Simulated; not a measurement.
The numbers below are computed, except where a source is named.
Task: Cf93+, 5 electrons, occupied as 1s1 2s2 2p1 3p1 (not the ground configuration). Level of theory: Dirac Kohn-Sham, PBEsol, spin-unpolarised, spherical densities, finite nucleus; open shells are shared between the two j in proportion to 2j + 1; Fermi nuclear charge, rms radius 5.84 fm (estimated from 0.836 A^(1/3) + 0.57 fm) (a radial shooting solver on a logarithmic mesh with Libxc functionals). Some entries of the table are withheld. Estimate them.

orbital,occ.,eigenvalue (eV),<1/r> (bohr^-1)
1s1/2,1,-149919.8,138.6
2s1/2,2,(1),37.05
2p1/2,0.333333,(2),(3)
2p3/2,0.666667,(4),(5)
3p1/2,0.333333,-15738.45,14.87
3p3/2,0.666667,-14020.07,11.53

Result: 
(1) 2s1/2 eigenvalue (eV): -37828.22
(2) 2p1/2 eigenvalue (eV): -37578.97
(3) 2p1/2 <1/r> (bohr^-1): 37.15
(4) 2p3/2 eigenvalue (eV): -31666.45
(5) 2p3/2 <1/r> (bohr^-1): 25.73

Cost: the run behind this took 0.04 s of wall time on one thread (processor not recorded).
